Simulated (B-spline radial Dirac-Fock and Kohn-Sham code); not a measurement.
X-ray emission lines of Fm⁸⁺

System: the Fm⁸⁺ ion, configuration [Rn] 5f6.

Input of the calculation (task.json; shells as n, l, electrons):

```json
{"items": [{
  "Z": 100,
  "q": 8,
  "cfg": [[1, 0, 2], [2, 0, 2], [2, 1, 6], [3, 0, 2], [3, 1, 6], [3, 2, 10], [4, 0, 2], [4, 1, 6], [4, 2, 10], [4, 3, 14], [5, 0, 2], [5, 1, 6], [5, 2, 10], [5, 3, 6], [6, 0, 2], [6, 1, 6]],
  "A": 257,
  "rrms": 5.8852,
  "do": ["binding"]
}]}
```

Command: `python xray_run.py task.json out`

These are calculated numbers from a radial B-spline solver; the model is ΔSCF Dirac-Fock with Breit, self-energy and vacuum polarisation, finite nucleus, configuration average. A line energy is the difference of two single-hole energies; the list is a selection of electric-dipole transitions between resolved j subshells. The model has no electron correlation.

```
        line  energy (eV)  wavelength (Å)
 Kβ2' (K-N3)     140531.2        0.088225
Kβ2'' (K-N2)     140155.8        0.088462
  Kβ1 (K-M3)     136498.8        0.090832
  Kβ3 (K-M2)     135128.9        0.091753
  Kα1 (K-L3)     121049.9         0.10242
  Kα2 (K-L2)     115275.9         0.10755
 Lγ4 (L1-O3)      27311.7         0.45396
 Lγ6 (L2-O4)      26495.6         0.46794
 Lγ3 (L1-N3)      26199.2         0.47324
 Lγ2 (L1-N2)      25823.9         0.48011
 Lγ1 (L2-N4)      25568.2         0.48492
 Lγ5 (L2-N1)      24680.4         0.50236
```
